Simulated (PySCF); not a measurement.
## Removing the step error of a finite difference

System: C₃H₇B (SMILES C=CBC), singlet, at a GFN2-xTB geometry. Level: CAMB3LYP/6-31G*, polarisability (PySCF). Sums are taken with unrounded values, so a last digit can differ.

Second differences of the energy in a field along z gave a polarisability along z of 49.373 bohr³ at step 0.005 and 49.472 bohr³ at step 0.02 (atomic units).

Question: Extrapolate to zero step.

Answer: The leading error of a symmetric difference goes as h², so A(h) = A0 + c h². Then c = (49.472 - (49.373))/(0.02² - 0.005²) = 265 (atomic units) and A0 = 49.373 - c × 0.005² = 49.366 bohr³. The analytic value from the same program and level is 49.366 bohr³: the smaller step missed it by 0.007, the extrapolation by 0.000.
